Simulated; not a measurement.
Someone proposes this structure and relaxes it. [GeI2]+ (intended: bonds Ge1–I2, Ge1–I3), positions of Ge1 and I2 exchanged.

```xyz
3

Ge     1.0294    -1.7298    -0.5320
I      0.0000     0.0000     1.0640
I     -1.0294     1.7298    -0.5320
```
Charge +1, spin multiplicity 2.

### Question
Does this structure survive relaxation with PBE0/def2-TZVP with def2 ECPs, unrestricted as run, and what comes out?

### Answer
After 7 energy evaluations the energy has fallen by 0.215 eV and it keeps the bonding that the shown geometry already has, which is not the intended one. The end point (Cs): minimum.

Final geometry:
```xyz
3

Ge     1.1077    -1.8613    -0.4332
I      0.0737    -0.1239     0.9841
I     -1.1814     1.9852    -0.5508
```

Another start of this set ends 1.32 eV lower at this level (the intended structure, bonds Ge1–I2, Ge1–I3; C2v). At the end point <S²> = 0.77. Spin–orbit coupling is left out, which matters for heavy atoms. Bonds are judged by distance (1.2 times the sum of covalent radii, 1.32 for bridging hydrogen, 1.5 where pieces are held stiffly; atoms across a flat four-ring of two O, N, S or halogen bridges, and doubly bridged s-block atoms, are not joined).
